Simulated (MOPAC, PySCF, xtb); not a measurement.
Precursor series Mo Cl-F. Isolated molecules, 0 K electronic values unless said otherwise.

Quantity: redistribution energy (mixed species minus the weighted end members), in kcal/mol. Semi-empirical values (MOPAC) are differences of heats of formation. Each mixed composition stands for a single isomer (mer for [Mo(Cl)3(F)3]), so the values with 2, 3 and 4 F also depend on which ligands are trans to each other, not on composition alone.

Level 1: B3LYP/6-31G* (LANL2DZ on Mo) // TPSS-D3(BJ)/def2-SVP (PySCF)
Level 2: BP86/6-31G* (LANL2DZ on Mo) // TPSS-D3(BJ)/def2-SVP (PySCF)
Level 3: GFN2-xTB (xtb)
Level 4: PM7 // TPSS-D3(BJ)/def2-SVP (MOPAC)

```json
[
 {"species": "1 of 6 Cl replaced by F: [Mo(Cl)5(F)]", "level 2": "2.39", "level 3": "3.35", "level 4": "-1.37"},
 {"species": "3 of 6 Cl replaced by F: [Mo(Cl)3(F)3]", "level 2": "4.01", "level 3": "3.50", "level 4": "-5.14"},
 {"species": "5 of 6 Cl replaced by F: [Mo(Cl)(F)5]", "level 2": "2.72", "level 3": "2.77", "level 4": "-0.73"},
 {"species": "4 of 6 Cl replaced by F: [Mo(Cl)2(F)4]", "level 2": "4.57", "level 3": "5.97", "level 4": "0.31"},
 {"species": "2 of 6 Cl replaced by F: [Mo(Cl)4(F)2]", "level 2": "4.37", "level 3": "6.29", "level 4": "-0.59"}
]
```

**Question.** What does level 1 give for each?

**Answer.** 
- 1 of 6 Cl replaced by F: [Mo(Cl)5(F)]: 2.44
- 3 of 6 Cl replaced by F: [Mo(Cl)3(F)3]: 3.89
- 5 of 6 Cl replaced by F: [Mo(Cl)(F)5]: 2.87
- 4 of 6 Cl replaced by F: [Mo(Cl)2(F)4]: 4.89
- 2 of 6 Cl replaced by F: [Mo(Cl)4(F)2]: 4.61
